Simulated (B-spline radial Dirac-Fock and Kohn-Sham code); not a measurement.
## Sg⁶⁺: non-radiative channels of the 4f5/2 vacancy

System: the Sg⁶⁺ ion, 1s2 2s2 2p6 3s2 3p6 3d10 4s2 4p6 4d10 4f14 5s2 5p6 5d10 5f14 6s2 6p6 (predicted ground configuration).

The run's input, task.json:

```json
{"items": [{
  "Z": 106,
  "q": 6,
  "cfg": [[1, 0, 2], [2, 0, 2], [2, 1, 6], [3, 0, 2], [3, 1, 6], [3, 2, 10], [4, 0, 2], [4, 1, 6], [4, 2, 10], [4, 3, 14], [5, 0, 2], [5, 1, 6], [5, 2, 10], [5, 3, 14], [6, 0, 2], [6, 1, 6]],
  "A": 269,
  "rrms": 5.9666,
  "do": ["binding", "quiet", "decay"],
  "holes": ["K", "L1", "L2", "L3", "M1", "M2", "M3", "M4", "M5", "N1", "N2", "N3", "N4", "N5", "N6", "N7"]
}]}
```

Launch: `python xray_run.py task.json out`

The computed values come from a radial finite-basis atomic code: independent-particle radiative and Coulomb Auger rates from relativistic LDA hole-state orbitals, with Dirac-Fock energies. Kinetic energies are configuration averages from the vacuum level; the two-hole energies are estimated from single-hole states.

```
transition  kinetic energy (eV)  width (meV)  share (%)
   N6-O1O6                52.50         95.5        8.2
   N6-O1O7                56.37         24.4        2.1
   N6-O2P1                90.96         7.03        0.6
   N6-O3O4                103.2         39.6        3.4
   N6-O3O5                126.1         25.5        2.2
   N6-O2P2                127.6         3.95        0.3
   N6-O2O6                151.1         87.9        7.6
   N6-O2O7                154.2         18.0        1.5
   N6-O2P3                157.4         6.15        0.5
   N6-O4O4                247.7         3.77        0.3
   N6-O4O5                268.6         11.3        1.0
   N6-O3O6                293.0          130       11.2
   N6-O3O7                297.3         7.07        0.6
   N6-O4O6                439.1          116       10.0
   N6-O4O7                441.0         9.86        0.8
   N6-O5O6                458.4          176       15.2
   N6-O5O7                463.5         4.07        0.4
   N6-O6P1                565.8         16.9        1.5
   N6-O6P2                602.1         16.3        1.4
   N6-O6O6                627.0          119       10.2
   N6-O6O7                630.3          195       16.8
   N6-O6P3                631.8         22.4        1.9
```

The listed channels hold 98 % of the non-radiative rate. Summed by principal shells, of 1.16 eV in all: NOO 92.0 %, NOP 7.9 %.
